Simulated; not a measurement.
Input (r2SCAN/def2-TZVP):

Input:
```yaml
crystal:
  periodic: [false, false, false]
  atoms:
    - {symbol: Sn, position_ang: [0.00624545, 0.00001533, 0.04778301]}
    - {symbol: H, position_ang: [-0.14809190, -1.26562731, -1.19522083]}
    - {symbol: H, position_ang: [-0.16418077, 1.26486076, -1.19392983]}
basis:
  gaussian:
    orbitals: def2-TZVP
hamiltonian:
  xc: {name: r2SCAN}
relax: {f_tol: 0.003, max_steps: 100}
```

Output:

```
WARN dft: RAYON_NUM_THREADS=1 ignored (pool sized by the plan → 1); use --threads N
Functional definition: r2SCAN
integrals: 0.01 GiB planned
476 factors; their error is unknown
mean field: 0.13 GiB planned
mean field evaluation 1: about -5864.2616 eV, gradient 1.3e1 eV
mean field evaluation 2: about -5864.3152 eV, gradient 1.3e1 eV
mean field evaluation 4: about -5864.9258 eV, gradient 3.8e-1 eV
mean field evaluation 8: about -5864.9197 eV, gradient 6.6e-3 eV
mean field -5864.91973706 eV, -215.5318249514 hartree, gradient 5.5e-5 eV, S^2 0.000000; 0 other end points of the search recorded, 0 dependent functions left out
the calculation of the forces begins
reference -5864.91974931 eV, -215.5318254018 hartree; 12, 12 occupied and 50, 50 virtual orbitals, 476 factors
relax step   1: F+E_penalty+E_count = -5864.91973706 eV  Δ(F+E_penalty+E_count) = +0.000e0 eV  max|allowed force component| = 1.024e-1 eV/Å  Δτ_max = 0.0000 Å  (24 SCF iters, accepted)
these checks for a lower state are left out or cut short: starts, cluster_reference, orbital_swaps, neighbouring_geometries, increment
integrals: 0.01 GiB planned
476 factors; their error is unknown
mean field: 0.13 GiB planned
mean field evaluation 16: about -5864.9191 eV, gradient 1.2e-1 eV
mean field -5864.91915006 eV, -215.5318033797 hartree, gradient 2.3e-5 eV, S^2 0.000000; 0 other end points of the search recorded, 0 dependent functions left out
the calculation of the forces begins
reference -5864.91916233 eV, -215.5318038305 hartree; 12, 12 occupied and 50, 50 virtual orbitals, 476 factors
relax step   2: F+E_penalty+E_count = -5864.91915006 eV  Δ(F+E_penalty+E_count) = +5.870e-4 eV  max|allowed force component| = 8.618e-2 eV/Å  Δτ_max = 0.0320 Å  (29 SCF iters, rejected (line search))
these checks for a lower state are left out or cut short: starts, cluster_reference, orbital_swaps, neighbouring_geometries, increment
integrals: 0.01 GiB planned
476 factors; their error is unknown
mean field: 0.13 GiB planned
mean field -5864.92071773 eV, -215.5318609905 hartree, gradient 2.3e-5 eV, S^2 0.000000; 0 other end points of the search recorded, 0 dependent functions left out
the calculation of the forces begins
reference -5864.92072999 eV, -215.5318614411 hartree; 12, 12 occupied and 50, 50 virtual orbitals, 476 factors
relax step   3: F+E_penalty+E_count = -5864.92071773 eV  Δ(F+E_penalty+E_count) = -9.807e-4 eV  max|allowed force component| = 9.614e-4 eV/Å  Δτ_max = 0.0121 Å  (30 SCF iters, accepted)
integrals: 0.01 GiB planned
476 factors; their error is unknown
mean field: 0.13 GiB planned
mean field evaluation 32: about -5864.2595 eV, gradient 1.3e1 eV
mean field -5864.92071773 eV, -215.5318609905 hartree, gradient 2.5e-5 eV, S^2 0.000000; 1 other end points of the search recorded, 0 dependent functions left out
the calculation of the forces begins
reference -5864.92072999 eV, -215.5318614411 hartree; 12, 12 occupied and 50, 50 virtual orbitals, 476 factors
Total energy: -5864.92072999 eV, -215.5318614411 hartree
Atom 0 at     0.006243     0.000015     0.047765 Å, force    -0.000126    -0.000000    -0.000961 eV/Å
Atom 1 at    -0.148168    -1.253503    -1.195205 Å, force     0.000066    -0.000560     0.000480 eV/Å
Atom 2 at    -0.164102     1.252737    -1.193927 Å, force     0.000059     0.000561     0.000481 eV/Å
Dipole moment:     0.020031     0.000049     0.153252 e Å
```
